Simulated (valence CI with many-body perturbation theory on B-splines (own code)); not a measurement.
**E1 line list for Ac VII**

Level of theory: relativistic CI+MBPT: five valence electrons over a frozen Dirac-Fock core [Xe] 4f14 5d10, radial functions for each j: 9 s, 9 p, 8 d, 6 f, 3 g, 1 h, with the one-electron correlation potential Σ1, the two-electron term Σ2, the three-electron term Σ3, Breit, model QED; selected CI, second order for the rest, scaled by the run's own slope (own B-spline code, finite nucleus).

Against measured spectra of neutral and singly charged lanthanides and actinides this method errs by a few hundred cm⁻¹ within a configuration and by up to about 5,000 between configurations. No measured levels were compared; by estimate levels hold to about 250 cm⁻¹ or 0.2 % of their energy and the worst to 1 %, as in measured heavy ions of charge 2 to 7; those with d or f electrons hold less well. Core correlation moves these levels by up to 12000 cm⁻¹, and in measured spectra 5 to 20 % of such shifts remained as error; rates that hang on mixing are uncertain with them. Among the levels kept, up to 470 cm⁻¹ of a level comes from second order outside the variational space, and about a tenth of that is noise between levels of different J, which matters for small intervals.

Lines 151 to 192 of 192 in falling wavelength, among levels below 277220 cm⁻¹, chosen from the strongest by gf and those to the six lowest levels. Wavelengths and rates use the calculated energies, so an error of 400 cm⁻¹ moves a line at 54.72 nm by 0.22 % and its rate by three times that or more. Electric multipoles are in the length gauge, E1 and E2 with the static RPA response of the core. Weak lines are less certain than strong ones. Lines between different terms over intervals too small for the method are left out, as are lines whose strength nearly cancels. The highest levels of a list are the least certain.

Levels are named by their leading jj configuration (3d3/2^4 stands for four electrons in 3d with j = 3/2), which in mixed levels can hold well under half, so a name can repeat and another be missing. Letters in brackets count levels of one name in rising energy.

```
λ vac (nm)                               Upper                       Lower   A (s⁻¹)  S (a.u.)
     54.72  (6s^2 6p1/2 6p3/2 6d3/2) J=5/2 [a]  (6s^2 6p1/2 6p3/2^2) J=3/2  4.00e+07  1.94e-02
     54.61  (6s^2 6p1/2 6p3/2 6d3/2) J=3/2 [a]  (6s^2 6p1/2 6p3/2^2) J=3/2  1.16e+08  3.72e-02
     54.44  (6s^2 6p1/2 6p3/2 6d5/2) J=7/2 [a]  (6s^2 6p1/2 6p3/2^2) J=5/2  1.93e+07  1.23e-02
     54.29  (6s^2 6p1/2 6p3/2 6d3/2) J=1/2 [a]  (6s^2 6p1/2 6p3/2^2) J=3/2  2.47e+08  3.90e-02
     54.13          (6s 6p1/2^2 6p3/2^2) J=5/2  (6s^2 6p1/2^2 6p3/2) J=3/2  3.65e+08  1.72e-01
     53.88  (6s^2 6p1/2 6p3/2 6d3/2) J=1/2 [b]  (6s^2 6p1/2 6p3/2^2) J=1/2  8.63e+07  1.33e-02
     53.86  (6s^2 6p1/2 6p3/2 6d3/2) J=3/2 [b]  (6s^2 6p1/2 6p3/2^2) J=1/2  1.03e+08  3.18e-02
     53.83  (6s^2 6p1/2 6p3/2 6d5/2) J=5/2 [a]  (6s^2 6p1/2 6p3/2^2) J=5/2  7.44e+08  3.44e-01
     53.48  (6s^2 6p1/2 6p3/2 6d5/2) J=3/2 [a]  (6s^2 6p1/2 6p3/2^2) J=3/2  2.16e+08  6.51e-02
     52.99  (6s^2 6p1/2 6p3/2 6d5/2) J=3/2 [b]  (6s^2 6p1/2 6p3/2^2) J=1/2  7.45e+08  2.19e-01
     51.68      (6s^2 6p1/2 6p3/2 6d5/2) J=1/2  (6s^2 6p1/2 6p3/2^2) J=1/2  2.11e+09  2.88e-01
     51.55  (6s^2 6p1/2 6p3/2 6d3/2) J=5/2 [b]  (6s^2 6p1/2 6p3/2^2) J=5/2  3.73e+08  1.51e-01
     51.53  (6s^2 6p1/2 6p3/2 6d5/2) J=5/2 [a]  (6s^2 6p1/2 6p3/2^2) J=3/2  6.97e+08  2.82e-01
     50.44  (6s^2 6p1/2 6p3/2 6d3/2) J=3/2 [b]  (6s^2 6p1/2 6p3/2^2) J=5/2  1.14e+06  2.88e-04
     50.28  (6s^2 6p1/2 6p3/2 6d5/2) J=3/2 [c]  (6s^2 6p1/2 6p3/2^2) J=1/2  5.62e+09  1.41e+00
     49.67  (6s^2 6p1/2 6p3/2 6d5/2) J=3/2 [b]  (6s^2 6p1/2 6p3/2^2) J=5/2  8.50e+07  2.06e-02
     49.47          (6s^2 6p1/2^2 6d5/2) J=5/2  (6s^2 6p1/2^2 6p3/2) J=3/2  1.09e+10  3.89e+00
     49.44  (6s^2 6p1/2 6p3/2 6d3/2) J=5/2 [b]  (6s^2 6p1/2 6p3/2^2) J=3/2  3.32e+09  1.19e+00
     48.61  (6s^2 6p1/2 6p3/2 6d5/2) J=7/2 [b]  (6s^2 6p1/2 6p3/2^2) J=5/2  1.85e+10  8.40e+00
     48.43  (6s^2 6p1/2 6p3/2 6d3/2) J=1/2 [b]  (6s^2 6p1/2 6p3/2^2) J=3/2  9.06e+06  1.02e-03
     48.42  (6s^2 6p1/2 6p3/2 6d3/2) J=3/2 [b]  (6s^2 6p1/2 6p3/2^2) J=3/2  3.08e+08  6.91e-02
     48.39  (6s^2 6p1/2 6p3/2 6d5/2) J=5/2 [b]  (6s^2 6p1/2 6p3/2^2) J=5/2  3.67e+08  1.23e-01
     47.71  (6s^2 6p1/2 6p3/2 6d5/2) J=3/2 [b]  (6s^2 6p1/2 6p3/2^2) J=3/2  8.28e+09  1.77e+00
     47.29  (6s^2 6p1/2 6p3/2 6d5/2) J=3/2 [c]  (6s^2 6p1/2 6p3/2^2) J=5/2  2.59e+09  5.42e-01
     47.27          (6s 6p1/2^2 6p3/2^2) J=1/2  (6s^2 6p1/2^2 6p3/2) J=3/2  1.53e+09  1.59e-01
     47.05          (6s 6p1/2^2 6p3/2^2) J=3/2  (6s^2 6p1/2^2 6p3/2) J=3/2  6.54e+09  1.34e+00
     46.64      (6s^2 6p1/2 6p3/2 6d5/2) J=1/2  (6s^2 6p1/2 6p3/2^2) J=3/2  5.00e+09  5.01e-01
     46.52  (6s^2 6p1/2 6p3/2 6d5/2) J=5/2 [b]  (6s^2 6p1/2 6p3/2^2) J=3/2  1.98e+10  5.92e+00
     45.51  (6s^2 6p1/2 6p3/2 6d5/2) J=3/2 [c]  (6s^2 6p1/2 6p3/2^2) J=3/2  7.25e+09  1.35e+00
     42.27             (6s^2 6p1/2^2 7s) J=1/2  (6s^2 6p1/2^2 6p3/2) J=3/2  1.37e+10  1.02e+00
     41.72  (6s^2 6p1/2 6p3/2 6d3/2) J=5/2 [a]  (6s^2 6p1/2^2 6p3/2) J=3/2  3.83e+08  8.25e-02
     41.66  (6s^2 6p1/2 6p3/2 6d3/2) J=3/2 [a]  (6s^2 6p1/2^2 6p3/2) J=3/2  1.92e+09  2.73e-01
     41.47  (6s^2 6p1/2 6p3/2 6d3/2) J=1/2 [a]  (6s^2 6p1/2^2 6p3/2) J=3/2  2.50e+09  1.76e-01
     41.00  (6s^2 6p1/2 6p3/2 6d5/2) J=3/2 [a]  (6s^2 6p1/2^2 6p3/2) J=3/2  1.45e+08  1.97e-02
     39.84  (6s^2 6p1/2 6p3/2 6d5/2) J=5/2 [a]  (6s^2 6p1/2^2 6p3/2) J=3/2  8.42e+08  1.58e-01
     38.58  (6s^2 6p1/2 6p3/2 6d3/2) J=5/2 [b]  (6s^2 6p1/2^2 6p3/2) J=3/2  3.35e+10  5.69e+00
     37.96  (6s^2 6p1/2 6p3/2 6d3/2) J=1/2 [b]  (6s^2 6p1/2^2 6p3/2) J=3/2  3.14e+10  1.70e+00
     37.95  (6s^2 6p1/2 6p3/2 6d3/2) J=3/2 [b]  (6s^2 6p1/2^2 6p3/2) J=3/2  4.93e+10  5.32e+00
     37.52  (6s^2 6p1/2 6p3/2 6d5/2) J=3/2 [b]  (6s^2 6p1/2^2 6p3/2) J=3/2  5.52e+09  5.76e-01
     36.85      (6s^2 6p1/2 6p3/2 6d5/2) J=1/2  (6s^2 6p1/2^2 6p3/2) J=3/2  1.90e+10  9.41e-01
     36.78  (6s^2 6p1/2 6p3/2 6d5/2) J=5/2 [b]  (6s^2 6p1/2^2 6p3/2) J=3/2  1.22e+10  1.79e+00
     36.14  (6s^2 6p1/2 6p3/2 6d5/2) J=3/2 [c]  (6s^2 6p1/2^2 6p3/2) J=3/2  3.53e+09  3.29e-01
```

The calculation behind this took 12 min of wall time on one thread of Intel Xeon at 2.3 GHz. The host was shared, so the time is rough.
